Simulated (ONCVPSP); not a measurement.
# Am ONCV: all-electron and pseudo phase curves

ONCVPSP 4.0.1 input, shortened (lines: element, Z, core and valence counts, functional; n l f; lmax; l rc ep ncon nbas qcut; lloc lpopt rc5 dvloc0; l nproj debl; icmod fcfact rcfact), PBEsol, scalar-relativistic:

```
  Am 95.00   13    4  -116133      upf
    1    0    2.00
    2    0    2.00
    2    1    6.00
    3    0    2.00
    3    1    6.00
    3    2   10.00
    4    0    2.00
    4    1    6.00
    4    2   10.00
    4    3   14.00
    5    0    2.00
    5    1    6.00
    5    2   10.00
    5    3    7.00
    6    0    2.00
    6    1    6.00
    7    0    2.00
    3
    0    2.55    0.00    4    7    5.90
    1    2.25    0.00    3    7    5.40
    2    2.30    0.32    4    7    4.60
    3    1.35    0.00    4    8   14.90
    4    5    1.15    3.00
    0    2    3.70
    1    1    3.80
    2    3    0.90
    3    2    1.90
    0    0.00    0.00
```

In the d channel the program set the typed energies aside and used 0.050, 0.950, 1.850 Ha.

The phase is arctan(r·R′/R) of the radial function R(r), unwrapped; energies in Ha, scanned from -3 to 5 Ha. A pole is an energy at which the radial function vanishes at the test radius. The pseudo phase is shifted by a multiple of π to meet the all-electron one at the reference energy, and phase errors are pseudo minus all-electron; the curves can meet again beyond the range given. Levels narrower than the energy grid can be missing from the lists of poles.

**Question.** For each channel, where are the poles, and over which energies does the pseudopotential scatter like the atom?

**Answer.**

```
channel  radius (bohr)  reference energy (Ha)  poles, all-electron       poles, pseudo  unbroken range about the reference energy with phases within 0.05 rad  phase error 1 Ha above the reference energy (rad)
      s           2.59                  -0.14          -1.79, 2.20         -1.79, 2.18                                                              below 3.6                                             -0.001
      p           2.28                  -0.84                -0.27  -1.83, -0.26, 4.65                                                            -1.5 to 1.5                                             +0.003
      d           2.34                   0.05                 1.34          1.34, 4.74                                                              below 3.4                                             +0.000
      f           1.37                  -0.09                 1.66                1.66                                                        the whole range                                             -0.000
```

Note: ghosts flagged at negative energy: s at -138.3 eV, p at -50.0 eV; GHOST(+) flagged for d at 133.3 eV. A true bound ghost makes a file unfit for plane-wave use.

Phases in the f channel:

| E (Ha) | all-electron | pseudo |
| --- | --- | --- |
| -2.98 | 1.078 | 1.077 |
| -2.54 | 0.992 | 0.992 |
| -2.10 | 0.858 | 0.858 |
| -1.66 | 0.626 | 0.625 |
| -1.22 | 0.201 | 0.201 |
| -0.78 | -0.418 | -0.418 |
| -0.34 | -0.916 | -0.916 |
| 0.10 | -1.197 | -1.197 |
| 0.54 | -1.358 | -1.358 |
| 0.98 | -1.462 | -1.462 |
| 1.42 | -1.536 | -1.536 |
| 1.86 | -1.596 | -1.596 |
| 2.30 | -1.648 | -1.648 |
| 2.74 | -1.697 | -1.697 |
| 3.18 | -1.747 | -1.747 |
| 3.62 | -1.802 | -1.802 |
| 4.06 | -1.868 | -1.868 |
| 4.50 | -1.953 | -1.953 |
| 4.94 | -2.073 | -2.074 |

The phases are scanned on a grid, which can step over a narrow ghost, so a range of agreement may be shorter than given.

Time and hardware: the ONCVPSP run behind this took 5.9 s of wall time on one thread (processor not recorded).
